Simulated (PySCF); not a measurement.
**NMR problem set**

Fast rotation and ring inversion assumed for equivalent nuclei, no solvent, single conformer, non-relativistic. Coordinates at the PBE0-D3(BJ)/def2-SVP level; σ from GIAO-PBE0/pcSseg-1; PySCF.

Referencing at the same level of theory: 1H (σ = 31.27 ppm), 13C (σ = 184.41 ppm) vs TMS. Splittings of carbon signals by F and P are missing where no couplings were computed. Where no couplings were computed, multiplicities follow the n + 1 count of equivalent neighbours, and m marks all less simple cases (inequivalent or close neighbours, rings, F or P nearby). Shifts are as computed. Against solution values, carbons near 30 ppm lie about +2 ppm off and those near 130 ppm about +5 ppm. Of 1313 compounds with measured shifts, 239 miss one by over three times the rms of a fit or turn the order of signals round; such compounds aren't used in these exercises.

Problem. C$_{7}$H$_{13}$FO$_{2}$. 1H NMR (300 MHz, computed): δ 4.77 (s, 1H), 3.21 (s, 6H), 2.04 (m, 3H), 1.54 (s, 3H). 13C{1H} NMR (computed): δ 160.7 (C), 117.0 (C), 101.0 (CH), 54.2 (CH3), 17.0 (CH3), 10.5 (CH3). Give a structure.

Solution. `COC(OC)/C(C)=C(/C)F`. The formula gives 1 degree of unsaturation (no ring in the answer). 6 carbon signals for 7 carbons: some carbons are equivalent by symmetry or fast rotation. Carbon types of the structure: 2 × C, 1 × CH, 4 × CH3, which accounts for all hydrogens. δC 160.7, 117.0: fully substituted alkene carbon; as expected for a trigonal carbon in a double bond. δC 101.0: sp3 carbon bearing two oxygens; 2 electronegative neighbours deshield it. δC 54.2: methyl carbon bonded to O; the inductive effect lowers its shielding. δH 4.77: hydrogen on an sp3 carbon bearing two oxygens; its carbon carries O, which withdraws density.

The shifts were computed for this structure.

Problem. C$_{7}$H$_{14}$SSi. 1H NMR (300 MHz, computed): δ 4.45 (s, 3H), 1.83 (m, 1H), 1.79 (m, 1H), 1.76 (m, 1H), 1.66 (m, 1H), 1.58 (m, 1H), 1.47 (m, 1H), 1.46 (m, 1H), 1.33 (m, 1H), 1.12 (m, 1H), 0.79 (m, 1H), 0.43 (m, 1H). 13C{1H} NMR (computed): δ 40.3 (CH2), 32.0 (CH), 30.7 (C), 29.4 (CH2), 28.2 (CH2), 27.8 (CH2), 19.6 (CH2). What is it?

Solution. `C1CC2([C@H](S[SiH3])C2)CC1`. Rings plus π bonds: 2. 7 carbon signals for 7 carbons: no two carbons are equivalent. Carbon types of the structure: 1 × C, 1 × CH, 5 × CH2, leaving 3 H on heteroatoms. δC 40.3, 29.4, 28.2, 27.8: sp3 CH2 in a ring; aliphatic region, no heteroatom directly attached. δH 4.45: hydrogen on a silicon bonded to S. δH 1.83, 1.79, 1.76, 1.66, 1.58, 1.47, 1.46, 0.79: hydrogen on an sp3 CH2 in a ring; far from electronegative atoms and π systems. δH 1.33, 1.12, 0.43: hydrogen on a three-membered-ring carbon; cyclopropane-type protons are shielded by the ring.

The data come from this structure; uniqueness wasn't tested.

Cost: of two timed runs behind this (PBE0/pcSseg-1 NMR shielding; inputs of 23 atoms), the shorter took 51 s of wall time and the longer 89 s, on one thread of Arm Neoverse V1. The hosts were shared with other jobs.
